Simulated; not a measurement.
The numbers below are computed, except where a source is named.
Ra48+, configuration [Kr] 4d4 (the NIST ground configuration). Level of theory: Dirac Kohn-Sham, PBE, spin-unpolarised, spherical densities, finite nucleus; open shells fill j = l - 1/2 first; Fermi nuclear charge, rms radius 5.7211 fm (a radial shooting solver on a logarithmic mesh with Libxc functionals).

Unscreened Slater integrals over Kohn-Sham orbitals (hartree). Large and small components are both included. Empty in this configuration: 4d5/2.

integral           value
F0(4d3/2,4d3/2)   2.7682
F2(4d3/2,4d3/2)   1.4002
F0(4d3/2,4p3/2)   2.7073
F2(4d3/2,4p3/2)   1.3704
G1(4d3/2,4p3/2)   1.6514
G3(4d3/2,4p3/2)   1.0689
F0(4d3/2,4p1/2)   2.8168
G1(4d3/2,4p1/2)   1.8037
F0(4d3/2,4s1/2)   2.7959
G2(4d3/2,4s1/2)   1.3759
F0(4d3/2,4d5/2)   2.7382
F2(4d3/2,4d5/2)   1.3867
G2(4d3/2,4d5/2)   1.3758
G4(4d3/2,4d5/2)  0.93861
F0(4p3/2,4p3/2)   2.6610
F2(4p3/2,4p3/2)   1.3762
F0(4p3/2,4p1/2)   2.7598
G2(4p3/2,4p1/2)   1.3642
F0(4p3/2,4s1/2)   2.7412
G1(4p3/2,4s1/2)   1.8109
F0(4p3/2,4d5/2)   2.6803
F2(4p3/2,4d5/2)   1.3632
G1(4p3/2,4d5/2)   1.6694
G3(4p3/2,4d5/2)   1.0766
F0(4p1/2,4p1/2)   2.8777
F0(4p1/2,4s1/2)   2.8541
G1(4p1/2,4s1/2)   1.8922
F0(4p1/2,4d5/2)   2.7850
G3(4p1/2,4d5/2)   1.1275
F0(4s1/2,4s1/2)   2.8337
F0(4s1/2,4d5/2)   2.7653
G2(4s1/2,4d5/2)   1.3681
F0(4d5/2,4d5/2)   2.7097
F2(4d5/2,4d5/2)   1.3757
F4(4d5/2,4d5/2)  0.93806

Time and hardware: the calculation behind this took 5.2 s of wall time on one thread (processor not recorded).
